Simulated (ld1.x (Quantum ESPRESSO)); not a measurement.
**Building the PAW potential for N (Z = 7) (BP86, non-relativistic).**

```
Element                 : N
Generator               : ld1.x (Quantum ESPRESSO) 7.5
Type                    : PAW
Functional              : BP86
Relativity              : non-relativistic
Frozen core             : [He]
Valence charge          : 5
Reference configuration : 2s2 2p3
Partial waves           : 2s (bound): rcut 0.60, rcutus 0.70 bohr; 2s channel at -0.15 Ry: rcut 0.60, rcutus 0.70 bohr; 2p (bound): rcut 1.80, rcutus 1.90 bohr; 2p channel at 0.35 Ry: rcut 1.80, rcutus 1.90 bohr; 3d channel at 0.05 Ry: rcut 1.50, rcutus 1.80 bohr
Local potential         : all-electron potential smoothed inside 1.60 bohr (lloc = -2)
Core correction         : Bessel-smoothed model core, default radius (core density twice the valence density)
Augmentation charge     : BESSEL, radius 0.45 bohr
```

Q: Does the generator finish with these settings?

A: Yes, a potential is produced and its reference levels are reproduced.

Q: Is the overlap operator S = 1 + Σ q|β⟩⟨β| positive definite (Bessel basis up to 400 Ry)?

A: No: its lowest eigenvalue is -4.315, in the s channel, so the generalised eigenproblem breaks down once the basis is large enough.

Q: Tests: 2s2 2p2; 2s2 2p1; 2s2 2p0; 2s1 2p3; 2s2 2p2.5; 2s1 2p0; 2s1 2p4. Which has the largest error in its energy relative to the reference configuration, and how large is it?

A: 2s2 2p0, with +5423 meV (all-electron minus pseudo) on +89.72 eV.

The ghost test of this file was not conclusive. Its overlap operator is not positive definite in a basis up to 400 Ry (lowest eigenvalue s -4.32), so the file is unfit for use: the generalised eigenproblem breaks down once the basis is large enough, and its test numbers describe a broken file.

Run time: the calculation behind this took 1.9 s (wall time) on one thread (processor not recorded).
